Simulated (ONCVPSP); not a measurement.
# californium (Cf): one change to an ONCV potential, before and after

| Quantity | Value |
| --- | --- |
| Element | californium |
| Generator | ONCVPSP 4.0.1 |
| Type | optimised norm-conserving Vanderbilt (ONCV) |
| Functional | LDA (Perdew-Wang 92) |
| Relativity | fully relativistic |
| Frozen core | [Xe] 4f14 5d10 |
| Valence charge | 20 |
| Reference configuration | 5f10 6s2 6p6 (charge +2) |
| Partial waves | 6s: rc 1.85 bohr, ncon 4, nbas 8, qcut 5.8 1/bohr, 3 projectors, debl 1.9 Ha; 6p: rc 1.60 bohr, ncon 4, nbas 9, qcut 5.6 1/bohr, 1 projector; d scattering state at 0.29 Ha: rc 1.90 bohr, ncon 3, nbas 7, qcut 5.5 1/bohr, 1 projector; 5f: rc 1.55 bohr, ncon 4, nbas 9, qcut 10.2 1/bohr, 2 projectors, debl 2.5 Ha |
| Local potential | polynomial inside 1.00 bohr (lpopt 5, dvloc0 6 Ha) |
| Core correction | Teter function, fcfact 3.25, rcfact 1.75 |

Open shells are filled in proportion to 2j + 1.

In the s channel the program set the typed energies aside and used -2.597, 0.250, 2.150 Ha. In the d channel the program set the typed energies aside and used 0.050 Ha (j = l + 1/2; the other j can differ).

Change: local potential polynomial inside 1.00 bohr (lpopt 5, dvloc0 -2 Ha).

Cutoffs: the cutoffs (Ha) at which the residual kinetic energy of the hardest occupied pseudo-wave falls to 1 and 0.1 mHa per electron; they do not see the model core or the augmentation charge, which bear on the density cutoff. Errors are all-electron minus pseudo energies relative to the spin-unpolarised reference configuration.

**Question.** What does the change do?

**Answer.** The potential gets neither clearly harder nor softer (45 Ha and 100 Ha → 45 Ha and 100 Ha); the bound ghosts move from p, s to d, f, p, s; the lowest positive-energy flag moves from d3/2 at 13.6 eV to f5/2 at 63.9 eV; the number of tests with a reliable result goes from 3 to 4; of the 3 tests that both files solve, the error grows in 0 and shrinks in 1 by more than 15 % and 0.3 meV (median size 2.5 → 2.4 meV); the range in which the p3/2 phases agree narrows (upper end 3.4 → 2.2); the range in which the p1/2 phases agree narrows (upper end 4.5 → 2.3). In the separable form a ghost depends on how the local part lies against the semilocal potential of the channel, so the choice of the local part can create or remove one.

```csv
quantity,base,changed
"cutoff, loose",45 Ha,45 Ha
"cutoff, tight",100 Ha,100 Ha
bound ghosts,"s, p3/2, p1/2","s, p3/2, d5/2, f7/2, p1/2, d3/2"
GHOST(+) flags under 300 eV,"d3/2 at 13.6 eV, d5/2 at 15.9 eV",f5/2 at 63.9 eV
tests with a reliable result,3 of 4,4 of 4
"error for 5f10 6s2 6p6 7s2, meV [ΔE -19.48 eV]",-2.5,-2.4
"error for 5f10 6s2 6p6 7s1, meV [ΔE -12.61 eV]",-0.9,-0.9
"error for 5f9 6s2 6p6, meV [ΔE 25.45 eV]",-41,-5.8
s: phases at 1.87 bohr within 0.05 rad from the reference energy up to (Ha; the scan ends near 5),to the end of the scan,to the end of the scan
p3/2: phases at 1.62 bohr within 0.05 rad from the reference energy up to (Ha; the scan ends near 5),3.4,2.2
p1/2: phases at 1.62 bohr within 0.05 rad from the reference energy up to (Ha; the scan ends near 5),4.5,2.3
d5/2: phases at 1.93 bohr within 0.05 rad from the reference energy up to (Ha; the scan ends near 5),0.5,3.7
d3/2: phases at 1.93 bohr within 0.05 rad from the reference energy up to (Ha; the scan ends near 5),0.2,3.7
f7/2: phases at 1.57 bohr within 0.05 rad from the reference energy up to (Ha; the scan ends near 5),to the end of the scan,3.2
f5/2: phases at 1.57 bohr within 0.05 rad from the reference energy up to (Ha; the scan ends near 5),to the end of the scan,2.2
"rms error of d²Exc/dni dnj with the model core, mHa",1.80,1.80
```

 A true bound ghost makes a file unfit for plane-wave use even where its test errors are small: the radial tests pick states by their node count and pass the ghost by.

Two timed runs behind this needed 11 s of wall time each, on one thread (processor not recorded).
